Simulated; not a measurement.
Computed with an electronic-structure code.

A structure relaxed at PBE0-D4/def2-TZVP, charge 0, multiplicity 1:

| atom | x (Å) | y (Å) | z (Å) |
| --- | --- | --- | --- |
| B1 | -0.1009 | -1.0897 | 1.9130 |
| B2 | -0.6529 | -0.0031 | 0.8081 |
| C3 | 0.2243 | 1.1254 | 0.1646 |
| F4 | 1.3553 | 1.4914 | 0.8861 |
| C5 | 0.6250 | 0.2600 | -0.9935 |
| C6 | -0.1733 | -0.1004 | -1.9952 |
| H7 | 0.5041 | -2.0845 | 1.6296 |
| H8 | -0.3241 | -0.9229 | 3.0804 |
| H9 | -1.7818 | -0.0548 | 0.4039 |
| H10 | -0.2839 | 2.0405 | -0.1438 |
| H11 | 1.6224 | -0.1614 | -0.9024 |
| H12 | 0.1676 | -0.7875 | -2.7598 |
| H13 | -1.1817 | 0.2869 | -2.0912 |

Problem. Give its formula and SMILES.

Solution. C3H7B2F, `BBC(F)C=C`.

Problem. Point group (tolerance 0.08 Å, 0.16 Å for H)?

Solution. C1.

Problem. Summarise the bond lengths by kind.

Solution. 1 × B–B 1.645 Å; 3 × B–H 1.198 to 1.200 Å; 1 × B–C 1.568 Å; 1 × C–F 1.391 Å; 2 × C–C 1.331 to 1.500 Å; 4 × C–H 1.083 to 1.091 Å.

Wall time of a run on this molecule (13 atoms): PBE0-D4/def2-TZVP relaxation, 23 s. It ran on 4 threads of AMD EPYC 9R45. The host was shared, so the time is rough. The program was a development build.
